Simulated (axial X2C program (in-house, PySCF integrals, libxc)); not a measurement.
**ScAt: from Re and ωe to a spectrum**

A bond curve at the PBE0 level, non-relativistic, was computed with an axial X2C code built on PySCF integrals (basis At dyall-v2z [9s8p7d4f], Sc dyall-v2z [8s7p5d2f] (cores contracted in-house)) for the state M_S = 1, Λ = 2 (beyond evenly filled blocks: σα, δ+α). Its fit gives Re = 2.8385 Å, ωe = 223.9 cm⁻¹, ωexe = 0.502 cm⁻¹ and αe = 1.876e-04 cm⁻¹; the masses are 209.9871 and 44.9559 u. The Hamiltonian is X2C with the speed of light multiplied by 100, the non-relativistic limit, so these are model numbers and not those of the real molecule.

(1) Find the reduced mass, Be and the force constant.

(2) Where do the fundamental and the first overtone lie?

(3) The dipole moment p changes by 4.09 D/Å at Re. What harmonic infrared intensity follows?

(4) Estimate De from a Morse curve and compare with the computed well depth of 3.231 eV to At + Sc.

(5) Estimate the centrifugal constant by the Kratzer relation.

One determinant describes the state; a PBE0 search over occupations chose it and may have missed a lower one. Dissociation energies refer to the lowest single-determinant-based atoms at the same level and basis. PBE0 can misorder states that lie within some tenths of an eV, so this need not be the ground state of the molecule. The nearest other spin-free determinant of the search, M_S = 1, Λ = 1, lies 0.14 eV up at the distance of the search. Without a current term, density functionals place determinants with orbital angular momentum somewhat too high.

Answers

(1) From the PBE0 values: μ = 37.0285 u. Be = 16.8576/(μ Re²) = 0.0565 cm⁻¹. k = 5.8918×10⁻⁷ μ ωe² = 1.09 mdyn/Å.

(2) ν(1←0) = ωe − 2ωexe = 222.9 cm⁻¹; ν(2←0) = 2ωe − 6ωexe = 444.8 cm⁻¹.

(3) I = 42.256 × (dp/dR)²/μ = 19 km/mol.

(4) De(Morse) = ωe²/(4ωexe) = 3.095 eV against 3.231 eV computed, a ratio of 0.96. For De the Morse form works well here.

(5) D = 4Be³/ωe² = 1.44e-08 cm⁻¹.

Timing: the run behind this (2 atoms in its input) took 7.9 s of wall time on one thread (processor not recorded).
